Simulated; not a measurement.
Results of a calculation; reference values are marked as such.
Q: Level of theory: scalar-relativistic Kohn-Sham, LB94 model potential, spin-polarised, spherical densities, finite nucleus; open shells are filled with parallel spins first (spin-orbit coupling, left out, can overturn this in heavy ions); Fermi nuclear charge, rms radius of each element as measured or else 0.836 A^(1/3) + 0.57 fm (a radial shooting solver on a logarithmic mesh with Libxc functionals). Response by self-consistent Sternheimer equations with the Hartree and adiabatic LDA kernel, the relativistic mass of each level held fixed and spin-orbit coupling left out. For heavy and open-shell atoms this level of theory can miss by tens of per cent. Rank Sr3+, In+, V3+, Fr, Sm+, Co3+ (NIST ground configurations) by static dipole polarisability, largest first.

A: Fr 190.0, Sm+ 61.41, In+ 19.48, Sr3+ 4.516, V3+ 2.213, Co3+ 1.764 bohr^3.

Timing: 6 timed runs behind this took 1.1 to 6.6 s of wall time each (median 2.5 s), on one thread (processor not recorded).
